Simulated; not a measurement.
Values are calculated unless marked as measured or tabulated.
Fm81+, configuration [Ar] 3d1.

Code: a radial shooting solver on a logarithmic mesh with Libxc functionals. Model: Dirac Kohn-Sham, PBE, spin-unpolarised, spherical densities, finite nucleus; open shells fill j = l - 1/2 first; Fermi nuclear charge, rms radius 5.89 fm (estimated from 0.836 A^(1/3) + 0.57 fm).

Energy parts (Ry):
part                        energy
total                  -53055.7624
kinetic                 72251.5498
electron-nucleus      -129571.6709
Hartree                  4834.8520
exchange-correlation     -570.4933

Orbitals (lengths in bohr, moments of r in powers of bohr; r(90%) holds 90 % of the orbital's charge):
1s1/2: occ. 2; eigenvalue (Ry) -10989.47; r(90%) 0.0225; <r^2> 0.0002051; <r> 0.01201
2s1/2: occ. 2; eigenvalue (Ry) -2543.912; r(90%) 0.0783; <r^2> 0.002935; <r> 0.04916
2p1/2: occ. 2; eigenvalue (Ry) -2485.686; r(90%) 0.0672; <r^2> 0.001974; <r> 0.03924
2p3/2: occ. 4; eigenvalue (Ry) -2050.177; r(90%) 0.0818; <r^2> 0.003088; <r> 0.05037
3s1/2: occ. 2; eigenvalue (Ry) -990.9634; r(90%) 0.182; <r^2> 0.01749; <r> 0.1231
3p1/2: occ. 2; eigenvalue (Ry) -968.1998; r(90%) 0.173; <r^2> 0.01535; <r> 0.1143
3p3/2: occ. 4; eigenvalue (Ry) -852.2607; r(90%) 0.196; <r^2> 0.02010; <r> 0.1315
3d3/2: occ. 1; eigenvalue (Ry) -822.7872; r(90%) 0.171; <r^2> 0.01446; <r> 0.1116
3d5/2: occ. 0; eigenvalue (Ry) -799.0719; r(90%) 0.177; <r^2> 0.01567; <r> 0.1166
4s1/2: occ. 0; eigenvalue (Ry) -516.2092; r(90%) 0.334; <r^2> 0.06275; <r> 0.2354
4p1/2: occ. 0; eigenvalue (Ry) -506.2936; r(90%) 0.328; <r^2> 0.05944; <r> 0.2281
4p3/2: occ. 0; eigenvalue (Ry) -461.4125; r(90%) 0.359; <r^2> 0.07200; <r> 0.2515

The highest occupied level is 3d3/2 at -11194.6 eV. For comparison, the ionisation energy in NIST's Atomic Spectra Database is 11280 eV (theoretical). In exact Kohn-Sham theory the highest level is minus the ionisation energy, but local and semilocal functionals leave it too shallow, through self-interaction and a potential that decays too fast; potentials with the right tail come closer. The electron density at the nucleus is 1.208e+07 e/bohr^3.

Beside tabulated values, note that spin-unpolarised runs miss the spin-polarisation part of the exchange energy of open shells.

Cost: the run behind this took 0.07 s on one thread (processor not recorded).
